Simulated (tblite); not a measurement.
C₃H₉SSi, charge -1, singlet, geometry from GFN2-xTB (a state made from the parent by changing its charge); IPEA1-xTB (tblite 0.6.0).

Input for tblite:
```
$ tblite run mol.xyz --method ipea1 --charge -1 --spin 0 --json tblite.json --no-restart

# file mol.xyz
14

C     -0.66527905     1.39158027    -1.26798844
Si    -0.03507884    -0.04241848    -0.15351759
C      1.43819436    -0.76993238    -1.15138511
C     -1.40188933    -1.38222373    -0.33324230
S      0.40325756     0.48763215     1.76479966
H     -0.88868398     1.07031541    -2.28394357
H     -1.56974025     1.82811284    -0.85120668
H      0.07778923     2.18330239    -1.32581044
H      1.82554760    -1.66085812    -0.66299329
H      1.16582809    -1.04088496    -2.17005435
H      2.25285442    -0.05177741    -1.20523852
H     -1.60814861    -1.63892436    -1.37095497
H     -2.33142107    -1.04009766     0.11535357
H     -1.11119842    -2.29398882     0.18299504
```

It wrote (shortened):

```
xTB calculator
 | screened Coulomb repulsion
 | Coulomb electrostatics
 |  * isotropic Klopman-Ohno-Mataga-Nishimoto electrostatics
 |  * onsite third-order electrostatics
 | DFT-D3(BJ) dispersion correction

halogen bonding energy    0.0000000000000E+00 Eh
repulsion energy          2.8312789440588E-01 Eh
dispersion energy        -5.8333668357973E-03 Eh
number of electrons       3.2000000000000E+01 e
integral cutoff           4.0000000000000E+01 bohr

------------------------------------------------------------
  cycle        total energy    energy error   density error
------------------------------------------------------------
      1     -18.24963808746  -1.8526933E+01   5.0914918E-01
      2     -18.28772571693  -3.8087629E-02   2.9651700E-01
      3     -18.28794744066  -2.2172373E-04   5.0602459E-02
      4     -18.29132758765  -3.3801470E-03   1.1476958E-02
      5     -18.29146093929  -1.3335164E-04   1.9640669E-03
      6     -18.29147062753  -9.6882374E-06   4.7305592E-04
      7     -18.29147071023  -8.2697518E-08   3.9722337E-04
      8     -18.29147109938  -3.8915583E-07   2.6435313E-05
      9     -18.29147109974  -3.5587533E-10   1.3760167E-05
------------------------------------------------------------

electronic energy        -1.8568765627310E+01 Eh
total energy             -1.8291471099740E+01 Eh

Post processing:
 | Mayer-Wiberg bond orders

[Info] JSON dump of results written to 'tblite.json'
```
